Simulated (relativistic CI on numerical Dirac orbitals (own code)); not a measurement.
Ac70+: q coefficients and field-shift factors

These numbers are calculated, not measured: Dirac-Coulomb-Breit CI, separate exchange-only KLI orbitals for each configuration, derivatives by finite differences, unscaled Slater integrals, QED left out (own radial code, finite nucleus).

Configurations in the expansion (outside the closed core [Ne]): 3s2 3p6 3d, 3s2 3p5 3d2, 3s 3p6 3d2, 3s2 3p6 4s, 3s2 3p6 4p, 3p6 3d3, 3p5 3d4. Double excitations out of closed p, d and f shells are left out; levels of such configurations are missing from the list, as are those of other unlisted configurations, and high levels can miss mixing partners.

With x = (α/α₀)² − 1 an excitation energy changes as ω = ω₀ + qx; K = 2q/ω₀ is the relative enhancement. Terms are leading LS components, so labels can repeat. The field-shift factor is F = δν/δ⟨r²⟩ for the transition from the lowest level.

Lowest level 3s2 3p6 3d 2D_3/2.

| Level | ω₀ (cm⁻¹) | q (cm⁻¹) | F (GHz/fm²) |
| --- | --- | --- | --- |
| 3s2 3p6 3d 2D_5/2 | 1471078 | 1.515e+06 | 86.8 |
| 3s2 3p5 3d2 4D°_3/2 | 2623339 | 239600 | 78.8 |
| 3s2 3p5 3d2 4D°_1/2 | 2664056 | 271600 | 80.7 |
| 3s2 3p5 3d2 4F°_5/2 | 2696256 | 238400 | 79.8 |
| 3s2 3p5 3d2 2G°_7/2 | 2711200 | 219700 | 79 |
| 3s2 3p5 3d2 2P°_3/2 | 2967059 | 268900 | 82.9 |
| 3s2 3p5 3d2 4D°_5/2 | 4029519 | 1.743e+06 | 165 |
| 3s2 3p5 3d2 4G°_9/2 | 4067922 | 1.724e+06 | 165 |
| 3s2 3p5 3d2 4F°_7/2 | 4108374 | 1.74e+06 | 166 |
| 3s2 3p5 3d2 4D°_3/2 | 4153747 | 1.755e+06 | 165 |
| 3s2 3p5 3d2 4P°_5/2 | 4169566 | 1.744e+06 | 166 |
| 3s2 3p5 3d2 2H°_11/2 | 4178163 | 1.713e+06 | 167 |
| 3s2 3p5 3d2 2G°_7/2 | 4196384 | 1.73e+06 | 166 |

At this charge energies of transitions that change n are usually good to better than 1 %, and those within a shell (Δn = 0) to a few per cent.

Question: Which transition from the lowest level has the largest |K|?

Answer: 3s2 3p6 3d 2D_5/2 at 1471078 cm⁻¹, K = 2.06.
